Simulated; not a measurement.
Results of a calculation; reference values are marked as such.
Question: Species: Cf. Configuration: [Rn] 5f10 7s1 6d1 (not the ground configuration). Code: a radial shooting solver on a logarithmic mesh with Libxc functionals. Model: scalar-relativistic Kohn-Sham, PBE, spin-polarised, spherical densities, point nucleus; open shells are filled with parallel spins first (spin-orbit coupling, left out, can overturn this in heavy ions). Some entries of the table are withheld. Estimate them.

| orbital | occ. | eigenvalue (eV) | r(max) (bohr) | <r^2> (bohr^2) |
|---|---|---|---|---|
| 1s up | 1 | -135835.7 | 0.007183 | 0.0002169 |
| 1s down | 1 | -135835.7 | 0.007183 | 0.0002169 |
| 2s up | 1 | -26030.52 | 0.04361 | 0.003215 |
| 2s down | 1 | -26030.50 | 0.04361 | 0.003215 |
| 2p up | 3 | -21065.37 | 0.03807 | 0.002992 |
| 2p down | 3 | -21065.35 | 0.03807 | 0.002992 |
| 3s up | 1 | -6701.952 | 0.1240 | 0.02063 |
| 3s down | 1 | -6701.448 | 0.1240 | 0.02063 |
| 3p up | 3 | -5345.534 | 0.1286 | 0.02279 |
| 3p down | 3 | -5344.999 | 0.1286 | 0.02278 |
| 3d up | 5 | -4291.603 | 0.1055 | 0.01909 |
| 3d down | 5 | -4291.179 | 0.1055 | 0.01909 |
| 4s up | 1 | -1768.236 | 0.2754 | 0.09394 |
| 4s down | 1 | -1767.908 | 0.2754 | 0.09395 |
| 4p up | 3 | -1326.890 | 0.2978 | 0.1119 |
| 4p down | 3 | -1326.621 | 0.2978 | 0.1119 |
| 4d up | 5 | -925.6409 | 0.3003 | 0.1212 |
| 4d down | 5 | -925.3383 | 0.3003 | 0.1211 |
| 4f up | 7 | -514.7748 | 0.2577 | 0.1159 |
| 4f down | 7 | -514.2905 | 0.2577 | 0.1158 |
| 5s up | 1 | -402.6636 | 0.5631 | 0.3878 |
| 5s down | 1 | -401.1239 | 0.5627 | 0.3868 |
| 5p up | 3 | -262.5883 | 0.6300 | 0.5000 |
| 5p down | 3 | -260.6047 | 0.6292 | 0.4985 |
| 5d up | 5 | -126.9858 | 0.7043 | 0.6795 |
| 5d down | 5 | -124.6478 | 0.7030 | 0.6777 |
| 6s up | 1 | -56.7535 | 1.184 | 1.889 |
| 6s down | 1 | -54.5268 | 1.187 | 1.905 |
| 6p up | 3 | (1) | 1.443 | 3.117 |
| 6p down | 3 | (2) | 1.450 | 3.158 |
| 5f up | 7 | (3) | 0.8711 | 1.817 |
| 7s up | 1 | -4.3525 | (4) | 17.31 |
| 7s down | 0 | -3.0379 | (5) | 17.74 |
| 5f down | 3 | (6) | 0.8701 | 1.925 |
| 6d up | 1 | -1.0924 | 2.446 | 20.01 |

Answer: 
(1) 6p up eigenvalue (eV): -24.4656
(2) 6p down eigenvalue (eV): -22.6625
(3) 5f up eigenvalue (eV): -4.6180
(4) 7s up r(max) (bohr): 3.271
(5) 7s down r(max) (bohr): 3.314
(6) 5f down eigenvalue (eV): -2.2747

Run time: the run behind this took 0.4 s of wall time on one thread (processor not recorded).
